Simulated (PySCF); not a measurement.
PySCF input (HF/def2-TZVPD):

```python
from pyscf import gto, scf, dft

mol = gto.M(
    atom='''
    Sb    0.03761511   -0.02343339    0.35166638
    F     0.65470262    1.33207423   -0.99347740
    F    -0.86785490   -1.19928501   -0.99929873
    ''',
    basis='def2-tzvpd',
    ecp='def2-tzvp',
    charge=-1,
    spin=0,
    verbose=4,
)

mf = scf.RHF(mol).density_fit(auxbasis='def2-universal-jkfit')
mf.conv_tol = 1e-9
mf.max_cycle = 100
mf.max_memory = 1500
mf.kernel()
if not mf.converged:
    mf = mf.newton()
    mf.kernel(mf.make_rdm1())
mf.analyze()
```

Output (the populations and charges near the end are taken on meta-Löwdin orbitals and are unphysical in this run, with four of Sb's filled 4d orbitals at about 1.4 electrons and F beyond −1; the ordinary Mulliken charges are Sb +0.39 and F −0.70):

```
ECP def2-tzvp not found for  F
PySCF version 2.14.0

[INPUT] verbose = 4
[INPUT] num. atoms = 3
[INPUT] num. electrons = 42
[INPUT] charge = -1
[INPUT] spin (= nelec alpha-beta = 2S) = 0
[INPUT] symmetry False subgroup None
[INPUT] Mole.unit = angstrom
[INPUT] Symbol           X                Y                Z      unit          X                Y                Z       unit  Magmom
[INPUT]  1 Sb     0.037615110000  -0.023433390000   0.351666380000 AA    0.071082256045  -0.044282689270   0.664553145417 Bohr   0.0
[INPUT]  2 F      0.654702620000   1.332074230000  -0.993477400000 AA    1.237208644835   2.517255472291  -1.877400196945 Bohr   0.0
[INPUT]  3 F     -0.867854900000  -1.199285010000  -0.999298730000 AA   -1.640008076862  -2.266320214196  -1.888400916326 Bohr   0.0

nuclear repulsion = 123.673960157
number of shells = 46
number of NR pGTOs = 207
number of NR cGTOs = 136
basis = def2-tzvpd
ecp = def2-tzvp

******** <class 'pyscf.df.df_jk.DFRHF'> ********
method = DFRHF
initial guess = minao
damping factor = 0
level_shift factor = 0
DIIS = <class 'pyscf.scf.diis.CDIIS'>
diis_start_cycle = 1
diis_space = 8
diis_damp = 0
SCF conv_tol = 1e-09
SCF conv_tol_grad = None
SCF max_cycles = 100
direct_scf = False
Set gradient conv threshold to 3.16228e-05
Initial guess from minao.
******** <class 'pyscf.df.df.DF'> ********
auxbasis = def2-universal-jkfit
init E= -398.772092610371
  HOMO = -0.665397823497305  LUMO = -0.550218987730117  gap/eV = 3.13418
cycle= 1 E= -437.672382619795  delta_E= -38.9  |g|= 2.19  |ddm|= 15.6
  HOMO = 0.0995385654507182  LUMO = 0.227061989654798  gap/eV = 3.47009
cycle= 2 E= -438.19362466689  delta_E= -0.521  |g|= 0.956  |ddm|= 4.02
  HOMO = -0.0438289286678923  LUMO = 0.215718425826498  gap/eV = 7.06264
cycle= 3 E= -438.293821439722  delta_E= -0.1  |g|= 0.0763  |ddm|= 0.916
  HOMO = -0.0544482374147641  LUMO = 0.216244807033242  gap/eV = 7.36593
cycle= 4 E= -438.295106292771  delta_E= -0.00128  |g|= 0.0219  |ddm|= 0.123
  HOMO = -0.0546513304361262  LUMO = 0.215837278516215  gap/eV = 7.36037
cycle= 5 E= -438.295211854237  delta_E= -0.000106  |g|= 0.00852  |ddm|= 0.0202
  HOMO = -0.055243170246424  LUMO = 0.215726296158611  gap/eV = 7.37345
cycle= 6 E= -438.29523699811  delta_E= -2.51e-05  |g|= 0.00208  |ddm|= 0.0138
  HOMO = -0.0552607118808446  LUMO = 0.215726379509251  gap/eV = 7.37393
cycle= 7 E= -438.295238652132  delta_E= -1.65e-06  |g|= 0.000831  |ddm|= 0.00264
  HOMO = -0.055271650554598  LUMO = 0.215728426859087  gap/eV = 7.37429
cycle= 8 E= -438.295239089534  delta_E= -4.37e-07  |g|= 0.000183  |ddm|= 0.00191
  HOMO = -0.0552699211482981  LUMO = 0.215730524272457  gap/eV = 7.37430
cycle= 9 E= -438.295239116226  delta_E= -2.67e-08  |g|= 3.12e-05  |ddm|= 0.000575
  HOMO = -0.0552749709646214  LUMO = 0.215731290550228  gap/eV = 7.37446
cycle= 10 E= -438.295239116942  delta_E= -7.17e-10  |g|= 7.03e-06  |ddm|= 0.0001
  HOMO = -0.055274430010094  LUMO = 0.215731540515158  gap/eV = 7.37445
Extra cycle  E= -438.295239116971  delta_E= -2.84e-11  |g|= 2.79e-06  |ddm|= 1.36e-05
converged SCF energy = -438.295239116971
**** SCF Summaries ****
Total Energy =                        -438.295239116970777
Nuclear Repulsion Energy =             123.673960156999854
One-electron Energy =                 -955.399126967302777
Two-electron Energy =                  393.429927693332161
Two-electron Coulomb Energy =          432.274379039640962
DFT Exchange-Correlation Energy =      -38.844451346308801
HOMO-LUMO gap [eV] =                     7.374448077687371
**** MO energy ****
MO #1   energy= -26.0377370075328  occ= 2
MO #2   energy= -26.0377330765181  occ= 2
MO #3   energy= -6.33411775668569  occ= 2
MO #4   energy= -4.40783855216418  occ= 2
MO #5   energy= -4.40547792221754  occ= 2
MO #6   energy= -4.39374374412597  occ= 2
MO #7   energy= -1.45475765611476  occ= 2
MO #8   energy= -1.44091262769142  occ= 2
MO #9   energy= -1.42698009898819  occ= 2
MO #10  energy= -1.42661119789831  occ= 2
MO #11  energy= -1.42444286293553  occ= 2
MO #12  energy= -1.30605299132635  occ= 2
MO #13  energy= -1.29113736590668  occ= 2
MO #14  energy= -0.524304051772145 occ= 2
MO #15  energy= -0.419906895429835 occ= 2
MO #16  energy= -0.411440274543934 occ= 2
MO #17  energy= -0.409566445788117 occ= 2
MO #18  energy= -0.399949698307273 occ= 2
MO #19  energy= -0.38376056590271  occ= 2
MO #20  energy= -0.277883963095647 occ= 2
MO #21  energy= -0.055274430010094 occ= 2
MO #22  energy= 0.215731540515158  occ= 0
MO #23  energy= 0.216772592736752  occ= 0
MO #24  energy= 0.231893553493217  occ= 0
MO #25  energy= 0.267171801425916  occ= 0
MO #26  energy= 0.291602799902723  occ= 0
MO #27  energy= 0.314626704185665  occ= 0
MO #28  energy= 0.31465235783724   occ= 0
MO #29  energy= 0.3212057941705    occ= 0
MO #30  energy= 0.327293274727755  occ= 0
MO #31  energy= 0.346775117833861  occ= 0
MO #32  energy= 0.355323943336976  occ= 0
MO #33  energy= 0.36544222369354   occ= 0
MO #34  energy= 0.370231184566928  occ= 0
MO #35  energy= 0.375496282795353  occ= 0
MO #36  energy= 0.44000850634999   occ= 0
MO #37  energy= 0.472671796089157  occ= 0
MO #38  energy= 0.477811907628649  occ= 0
MO #39  energy= 0.544911768109028  occ= 0
MO #40  energy= 0.595183116655974  occ= 0
MO #41  energy= 0.649093568249955  occ= 0
MO #42  energy= 0.65301057886846   occ= 0
MO #43  energy= 0.674050376773673  occ= 0
MO #44  energy= 0.68211578439919   occ= 0
MO #45  energy= 0.73820922078368   occ= 0
MO #46  energy= 0.747272235114779  occ= 0
MO #47  energy= 0.761089705618833  occ= 0
MO #48  energy= 0.808421856771901  occ= 0
MO #49  energy= 0.852413313259326  occ= 0
MO #50  energy= 0.907966273965894  occ= 0
MO #51  energy= 0.936246532891571  occ= 0
MO #52  energy= 0.938642199376113  occ= 0
MO #53  energy= 0.945502341223407  occ= 0
MO #54  energy= 0.962496741115807  occ= 0
MO #55  energy= 0.997608014229255  occ= 0
MO #56  energy= 1.00394193249529   occ= 0
MO #57  energy= 1.11891231240149   occ= 0
MO #58  energy= 1.12358399452248   occ= 0
MO #59  energy= 1.13046870568635   occ= 0
MO #60  energy= 1.21190774748676   occ= 0
MO #61  energy= 1.23780206092887   occ= 0
MO #62  energy= 1.24373316771125   occ= 0
MO #63  energy= 1.25241109137291   occ= 0
MO #64  energy= 1.27675461518883   occ= 0
MO #65  energy= 1.40753048825255   occ= 0
MO #66  energy= 1.4352115692474    occ= 0
MO #67  energy= 1.50227685950498   occ= 0
MO #68  energy= 1.50668228814532   occ= 0
MO #69  energy= 1.50821603399063   occ= 0
MO #70  energy= 1.51053622785336   occ= 0
MO #71  energy= 1.53015685967685   occ= 0
MO #72  energy= 1.5554764129851    occ= 0
MO #73  energy= 1.62506493803085   occ= 0
MO #74  energy= 1.65206809490514   occ= 0
MO #75  energy= 1.79107066281018   occ= 0
MO #76  energy= 1.79143287075954   occ= 0
MO #77  energy= 1.80022855782596   occ= 0
MO #78  energy= 1.91599394719744   occ= 0
MO #79  energy= 2.04048668885633   occ= 0
MO #80  energy= 2.75787707494106   occ= 0
MO #81  energy= 2.76820194715649   occ= 0
MO #82  energy= 2.78961426602514   occ= 0
MO #83  energy= 2.7994678915405    occ= 0
MO #84  energy= 2.80182290252418   occ= 0
MO #85  energy= 2.81259867284299   occ= 0
MO #86  energy= 2.81812918926936   occ= 0
MO #87  energy= 2.84097591702248   occ= 0
MO #88  energy= 2.90069266938094   occ= 0
MO #89  energy= 2.96590115923652   occ= 0
MO #90  energy= 2.98971057733563   occ= 0
MO #91  energy= 3.01364045635028   occ= 0
MO #92  energy= 3.03113724661491   occ= 0
MO #93  energy= 3.0800139800482    occ= 0
MO #94  energy= 3.11123992319246   occ= 0
MO #95  energy= 3.16576962095225   occ= 0
MO #96  energy= 3.27955404059362   occ= 0
MO #97  energy= 4.02572611592675   occ= 0
MO #98  energy= 4.03519690972415   occ= 0
MO #99  energy= 4.03911901851992   occ= 0
MO #100 energy= 4.10760214329429   occ= 0
MO #101 energy= 4.26038822071111   occ= 0
MO #102 energy= 4.42599722389586   occ= 0
MO #103 energy= 4.46076475700682   occ= 0
MO #104 energy= 4.82324458761443   occ= 0
MO #105 energy= 4.88086990321236   occ= 0
MO #106 energy= 7.63324536125533   occ= 0
MO #107 energy= 7.63876289135201   occ= 0
MO #108 energy= 7.64009624010329   occ= 0
MO #109 energy= 7.64955674268989   occ= 0
MO #110 energy= 7.65095403874981   occ= 0
MO #111 energy= 7.65119105221161   occ= 0
MO #112 energy= 7.65132436913647   occ= 0
MO #113 energy= 7.65143030720428   occ= 0
MO #114 energy= 7.67798752127674   occ= 0
MO #115 energy= 7.68642584684655   occ= 0
MO #116 energy= 7.69658477462887   occ= 0
MO #117 energy= 7.69777206652772   occ= 0
MO #118 energy= 7.75626082201526   occ= 0
MO #119 energy= 7.7566580859946    occ= 0
MO #120 energy= 9.29728805083244   occ= 0
MO #121 energy= 9.32117566536605   occ= 0
MO #122 energy= 9.3221827851395    occ= 0
MO #123 energy= 9.32806870203677   occ= 0
MO #124 energy= 9.3393451702215    occ= 0
MO #125 energy= 9.35765667924917   occ= 0
MO #126 energy= 9.37253756569441   occ= 0
MO #127 energy= 9.38117582260938   occ= 0
MO #128 energy= 9.51947079051182   occ= 0
MO #129 energy= 9.53171382048677   occ= 0
MO #130 energy= 39.983731761492    occ= 0
MO #131 energy= 40.0637834125999   occ= 0
MO #132 energy= 40.0921094394375   occ= 0
MO #133 energy= 41.1341096561848   occ= 0
MO #134 energy= 59.1017373789751   occ= 0
MO #135 energy= 59.1692235261917   occ= 0
MO #136 energy= 113.667928150662   occ= 0

WARN: Weak orthogonality for localized orbitals 2.2944783514996665e-09

 ** Mulliken pop on meta-lowdin orthogonal AOs  **
 ** Mulliken pop  **
pop of  0 Sb 4s           1.79002
pop of  0 Sb 5s           1.85569
pop of  0 Sb 6s           0.02189
pop of  0 Sb 7s           0.00718
pop of  0 Sb 8s           0.00197
pop of  0 Sb 9s           0.00539
pop of  0 Sb 10s          0.09696
pop of  0 Sb 4px          0.01019
pop of  0 Sb 4py          0.28828
pop of  0 Sb 4pz          0.28238
pop of  0 Sb 5px          1.66436
pop of  0 Sb 5py          1.72325
pop of  0 Sb 5pz          1.72265
pop of  0 Sb 6px          0.22322
pop of  0 Sb 6py          1.06893
pop of  0 Sb 6pz          0.41169
pop of  0 Sb 7px          0.19409
pop of  0 Sb 7py          0.00587
pop of  0 Sb 7pz          0.00837
pop of  0 Sb 8px          0.06510
pop of  0 Sb 8py          0.00148
pop of  0 Sb 8pz          0.00146
pop of  0 Sb 4dxy         1.39035
pop of  0 Sb 4dyz         1.37388
pop of  0 Sb 4dz^2        1.37971
pop of  0 Sb 4dxz         1.37481
pop of  0 Sb 4dx2-y2      1.99501
pop of  0 Sb 5dxy         0.24373
pop of  0 Sb 5dyz         0.25090
pop of  0 Sb 5dz^2        0.26026
pop of  0 Sb 5dxz         0.25885
pop of  0 Sb 5dx2-y2      0.00815
pop of  0 Sb 6dxy         0.17739
pop of  0 Sb 6dyz         0.18439
pop of  0 Sb 6dz^2        0.20505
pop of  0 Sb 6dxz         0.17957
pop of  0 Sb 6dx2-y2      0.00295
pop of  0 Sb 7dxy         0.18193
pop of  0 Sb 7dyz         0.18276
pop of  0 Sb 7dz^2        0.20067
pop of  0 Sb 7dxz         0.17356
pop of  0 Sb 7dx2-y2      0.00118
pop of  0 Sb 4f-3         0.00018
pop of  0 Sb 4f-2         0.00078
pop of  0 Sb 4f-1         0.00070
pop of  0 Sb 4f+0         0.00034
pop of  0 Sb 4f+1         0.00031
pop of  0 Sb 4f+2         0.00048
pop of  0 Sb 4f+3         0.00024
pop of  0 Sb 5f-3         0.00353
pop of  0 Sb 5f-2         0.00126
pop of  0 Sb 5f-1         0.00200
pop of  0 Sb 5f+0         0.00098
pop of  0 Sb 5f+1         0.00127
pop of  0 Sb 5f+2         0.00148
pop of  0 Sb 5f+3         0.00045
pop of  1 F 1s            1.99998
pop of  1 F 2s            1.99278
pop of  1 F 3s            0.03165
pop of  1 F 4s            0.01044
pop of  1 F 5s            0.00420
pop of  1 F 6s            0.00350
pop of  1 F 2px           1.97869
pop of  1 F 2py           1.94089
pop of  1 F 2pz           1.94206
pop of  1 F 3px           0.05307
pop of  1 F 3py           0.03846
pop of  1 F 3pz           0.01945
pop of  1 F 4px           0.02964
pop of  1 F 4py           0.01619
pop of  1 F 4pz           0.01061
pop of  1 F 5px           0.01206
pop of  1 F 5py           0.00838
pop of  1 F 5pz           0.00915
pop of  1 F 3dxy          0.00365
pop of  1 F 3dyz          0.00702
pop of  1 F 3dz^2         0.00206
pop of  1 F 3dxz          0.00537
pop of  1 F 3dx2-y2       0.00431
pop of  1 F 4dxy          0.00859
pop of  1 F 4dyz          0.00946
pop of  1 F 4dz^2         0.00415
pop of  1 F 4dxz          0.01660
pop of  1 F 4dx2-y2       0.01267
pop of  1 F 5dxy          0.01285
pop of  1 F 5dyz          0.01037
pop of  1 F 5dz^2         0.00663
pop of  1 F 5dxz          0.02940
pop of  1 F 5dx2-y2       0.02130
pop of  1 F 4f-3          0.00005
pop of  1 F 4f-2          0.00024
pop of  1 F 4f-1          0.00016
pop of  1 F 4f+0          0.00010
pop of  1 F 4f+1          0.00006
pop of  1 F 4f+2          0.00018
pop of  1 F 4f+3          0.00009
pop of  2 F 1s            1.99998
pop of  2 F 2s            1.99273
pop of  2 F 3s            0.03133
pop of  2 F 4s            0.01037
pop of  2 F 5s            0.00414
pop of  2 F 6s            0.00341
pop of  2 F 2px           1.96849
pop of  2 F 2py           1.95169
pop of  2 F 2pz           1.94165
pop of  2 F 3px           0.05492
pop of  2 F 3py           0.03603
pop of  2 F 3pz           0.01933
pop of  2 F 4px           0.02981
pop of  2 F 4py           0.01475
pop of  2 F 4pz           0.01059
pop of  2 F 5px           0.01253
pop of  2 F 5py           0.00729
pop of  2 F 5pz           0.00909
pop of  2 F 3dxy          0.00353
pop of  2 F 3dyz          0.00652
pop of  2 F 3dz^2         0.00192
pop of  2 F 3dxz          0.00575
pop of  2 F 3dx2-y2       0.00445
pop of  2 F 4dxy          0.00616
pop of  2 F 4dyz          0.01206
pop of  2 F 4dz^2         0.00377
pop of  2 F 4dxz          0.01446
pop of  2 F 4dx2-y2       0.01528
pop of  2 F 5dxy          0.00729
pop of  2 F 5dyz          0.01662
pop of  2 F 5dz^2         0.00629
pop of  2 F 5dxz          0.02396
pop of  2 F 5dx2-y2       0.02696
pop of  2 F 4f-3          0.00006
pop of  2 F 4f-2          0.00029
pop of  2 F 4f-1          0.00011
pop of  2 F 4f+0          0.00009
pop of  2 F 4f+1          0.00008
pop of  2 F 4f+2          0.00013
pop of  2 F 4f+3          0.00008
 ** Mulliken atomic charges  **
charge of    0Sb =      1.51050
charge of    1F =     -1.25649
charge of    2F =     -1.25401

WARN: System has nonzero charge -1; the dipole moment is origin-dependent.
Location of origin: [0. 0. 0.]

Dipole moment(X, Y, Z, Debye):  0.25094, -0.15633,  2.34607
```
